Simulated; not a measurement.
A nudged elastic band was laid between two geometries of AlBClH5Si (9 atoms, charge 0, multiplicity 1).

Computed with an electronic-structure code, RKS PBE-D4/def2-SVP.

| Item | Value |
| --- | --- |
| movable images | 5 |
| climbing image | yes |
| spring | 5.0 eV/Å² |
| optimiser | quadratic models (default) |
| start path | through a guess of the saddle point |
| force threshold | 0.03 eV/Å |
| iteration limit | 60 |
| end points | relaxed |

Image 0:

```xyz
9
Properties=species:S:1:pos:R:3
Si -0.579 1.497 -0.826
Al 0.979 -0.144 0.164
B 0.244 -2.054 0.734
Cl -0.480 -2.091 2.353
H -1.529 0.860 -1.811
H -1.430 2.094 0.272
H 0.111 2.641 -1.529
H 2.484 0.312 0.505
H 0.199 -3.115 0.137
```

Image 6:

```xyz
9
Properties=species:S:1:pos:R:3
Si -0.588 1.511 -0.802
Al 0.909 -0.051 0.390
B 0.155 -1.928 1.041
Cl 0.262 -3.216 -0.173
H -1.652 0.788 -1.592
H -1.309 2.373 0.210
H 0.133 2.443 -1.745
H 2.457 0.344 0.583
H -0.367 -2.263 2.089
```

Problem. Which bonds break or form, and what moves?

Solution. No bond is made or broken. The dihedral H8–Al2–B3–Cl4 goes from 89 to -89°.

Problem. Give the energies along the band, and the barrier.

Solution. The forces met the threshold. The highest image is number 3 of 0 to 6, 0.102 eV above the ends, which have the same energy within 2 meV. A vibrational analysis at the climbing image gives one clearly imaginary mode, 81i cm⁻¹: a first-order saddle point.

| image | path coordinate (Å) | energy (eV) | dihedral H8–Al2–B3–Cl4 (°) |
| --- | --- | --- | --- |
| 0 | 0.00 | 0.000 | 89 |
| 1 | 0.86 | 0.023 | 115 |
| 2 | 1.72 | 0.075 | 147 |
| 3 | 2.58 | 0.102 | -179 |
| 4 | 3.77 | 0.052 | -133 |
| 5 | 4.95 | 0.001 | -92 |
| 6 | 6.14 | -0.001 | -89 |

Problem. What is the geometry of the highest image?

Solution. 
```xyz
9
Properties=species:S:1:pos:R:3
Si -0.516 1.433 -0.835
Al 1.047 -0.023 0.399
B 0.254 -1.956 0.964
Cl -1.400 -2.288 0.448
H -1.079 0.717 -2.041
H -1.699 1.783 0.041
H 0.076 2.733 -1.320
H 2.540 0.460 0.752
H 0.777 -2.860 1.592
```

Problem. What are the harmonic wavenumbers there?

Solution. 81i, 43, 57, 204, 276, 365, 423, 426, 508, 614, 625, 816, 822, 897, 904, 994, 1842, 2120, 2131, 2147, 2539 cm⁻¹.

Time of the run: 2.9 min on 2 threads of Arm Neoverse V1, on a shared host, peak memory 0.18 GiB.
